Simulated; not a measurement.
S IV, configuration [Ne] 3s2 3p1.

All-electron calculation, scalar-relativistic Kohn-Sham, BLYP, spin-unpolarised, spherical densities, finite nucleus; Fermi nuclear charge, rms radius 3.2611 fm. Program: a radial shooting solver on a logarithmic mesh with Libxc functionals.

Energy parts (hartree):
| part | energy |
|---|---|
| total | -396.74352 |
| kinetic | 398.33971 |
| electron-nucleus | -926.52955 |
| Hartree | 156.00263 |
| exchange-correlation | -24.55631 |

Orbitals (lengths in bohr, moments of r in powers of bohr; <r^-3> diverges for s and p1/2):
orbital  occ.  eigenvalue (hartree)  <r^-3>
1s          2             -90.05889       -
2s          2              -9.30620       -
2p          6              -7.29115   82.05
3s          2              -1.91582       -
3p          1              -1.47691   8.753

The highest occupied level is 3p at -40.189 eV. The electron density at the nucleus is 2964 e/bohr^3 (large components only). For comparison, the ionisation energy in NIST's Atomic Spectra Database is 47.22 eV (semi-empirical). In exact Kohn-Sham theory the highest level is minus the ionisation energy, but local and semilocal functionals leave it too shallow, through self-interaction and a potential that decays too fast; potentials with the right tail come closer. The density falls to 0.001 e/bohr^3 at r = 3.11 bohr. Summed over all electrons, <r^2> = 10.52 bohr^2, which gives a Langevin (diamagnetic) susceptibility term of -8.33 x 10^-6 cm^3/mol.

Beside tabulated values, note that spin-unpolarised runs miss the spin-polarisation part of the exchange energy of open shells.

Timing: the calculation behind this needed 0.06 s of wall time on one thread (processor not recorded).
